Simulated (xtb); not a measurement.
The xtb input:
```
$ xtb mol.xyz --gfn 2 --opt --json

# file mol.xyz
4

O     -0.69178694    -1.23678958    -0.04601210
S     -0.00000000     0.00000000    -0.00000000
O     -0.72514024     1.21840142    -0.00209182
O      1.41692719     0.01838817     0.04810392
```

Q: What is the computed dipole moment (GFN2-xTB (xtb))?

A: 0.00 D

Q: Give the total energy at the end of the optimisation at the level GFN2-xTB.

A: -15.400455 Ha

Q: Give the HOMO-LUMO gap at the level GFN2-xTB.

A: 4.45 eV
